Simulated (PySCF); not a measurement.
Order these species by their calculated properties.

Each SMILES stands for a single optimised conformer of the isolated species (atoms past krypton carry core potentials, spin–orbit coupling is left out). Electronic properties by PySCF.

The conformers computed, where there is a choice (atom-mapped SMILES and torsion angles):
- `[CH:1]#[C:2][CH2:3][C@H:4]([CH3:5])[SeH:6]`: C2–C3–C4–C5 61°, H–Se6–C4–C3 58°
- `[CH3:1][CH2:2][CH2:3][CH2:4][C:5]([NH2:6])=[O:7]`: C1–C2–C3–C4 180°, C2–C3–C4–C5 179°, C3–C4–C5–N6 177°, H–N6–C5–C4 0°, H–N6–C5–C4 179°
- `[CH3:1][C@@H:2]([Br:3])[CH2:4][Cl:5]`: C1–C2–C4–Cl5 64°
- `[CH3:1][CH2:2][CH:3]=[Se:4]`: C1–C2–C3–Se4 -125°
- `[PH2:1][SiH:2]([PH2:3])[CH:4]1[CH2:5][CH2:6]1`: P1–Si2–C4–C5 -88°, H–P1–Si2–P3 -164°, H–P1–Si2–P3 -70°, H–P3–Si2–P1 -166°, H–P3–Si2–P1 -72°

(1) Rank by smallest rotational constant, lowest first (PBE0-D3(BJ)/def2-SVP).
A. `NC(=O)CCCC`
B. `C[N]=[Ru](=[O])(=[O])=[O]`
C. `C1[Se]C=CCC1`
D. `CCC=[Se]`
E. `[SiH3]N[SiH3]`
F. `C[C@H](CCl)Br`
G. `C#CC[C@H](C)[SeH]`

(2) By how much do the two ends of that ranking differ?

(3) Rank by static isotropic polarisability, highest first (PBE0/def2-SVPD at PBE0-D3(BJ)/def2-SVP geometries).
A. `CCCCC(N)=O`
B. `P[SiH](C1CC1)P`
C. `C[O][Sn]([Cl])([O]C)[O]C`
D. `C1CCC=C[Se]1`

(4) Rank by lowest triplet excitation (Tamm–Dancoff), lowest first (TDA PBE0/def2-SVPD at PBE0-D3(BJ)/def2-SVP geometries).
A. `CCCCC(N)=O`
B. `P[SiH](P)C1CC1`
C. `C[O][Sn]([Cl])([O]C)[O]C`
D. `C1=C[Se]CCC1`

(5) Rank by HOMO–LUMO gap, lowest first (PBE0/def2-SVPD at PBE0-D3(BJ)/def2-SVP geometries).
A. `[C@@H](Br)(C)CCl`
B. `C1=C[Se]CCC1`
C. `CCCCC(N)=O`
D. `C[O][Sn]([Cl])([O]C)[O]C`
E. `P[SiH](P)C1CC1`

(6) By how much do the two ends of that ranking differ?

(7) Rank by lowest singlet excitation, highest first (TDDFT PBE0/def2-SVPD at PBE0-D3(BJ)/def2-SVP geometries).
A. `C[O][Sn]([Cl])([O]C)[O]C`
B. `CCCCC(N)=O`
C. `C1=C[Se]CCC1`
D. `C[C@@H](Br)CCl`

(8) Give the two extremes of that set as wavelengths.

(9) Rank by electronic spatial extent ⟨r²⟩ about the centre of nuclear charge, lowest first (PBE0/def2-SVPD at PBE0-D3(BJ)/def2-SVP geometries).
A. `P[SiH](P)C1CC1`
B. `CCCCC(N)=O`
C. `C[C@@H](Br)CCl`
D. `C1CC[Se]C=C1`

(10) By how much do the two ends of that ranking differ?

Answers

(1) F (0.870 GHz), A (0.956 GHz), G (1.203 GHz), C (1.442 GHz), D (1.778 GHz), B (1.977 GHz), E (2.822 GHz).

(2) By 1.952 GHz, between `[SiH3]N[SiH3]` and `C[C@@H](Br)CCl`.

(3) B (118.4 au), C (101.9 au), D (85.1 au), A (74.5 au).

(4) D (3.64 eV), C (4.25 eV), A (5.20 eV), B (5.48 eV).

(5) B (5.83 eV), D (6.09 eV), E (7.39 eV), A (7.60 eV), C (7.91 eV).

(6) By 2.08 eV, between `CCCCC(N)=O` and `C1=C[Se]CCC1`.

(7) D (6.04 eV), B (5.72 eV), A (4.64 eV), C (4.54 eV).

(8) `C1=C[Se]CCC1`: 273 nm; `C[C@@H](Br)CCl`: 205 nm.

(9) D (827 bohr²), C (1161 bohr²), B (1217 bohr²), A (1388 bohr²).

(10) By 561 bohr², between `P[SiH](P)C1CC1` and `C1=C[Se]CCC1`.

Wall times: PBE0-D3(BJ)/def2-SVP geometry optimisation (7 runs, 9 to 18 atoms), 24 s to 2 min each; TDDFT PBE0/def2-SVPD (5 runs, 11 to 18 atoms), 21 s to 4.4 min each. They ran on one thread of various AMD EPYC and Arm Neoverse processors (where recorded). Each time covers all that its run computed. Some hosts were shared with other jobs.
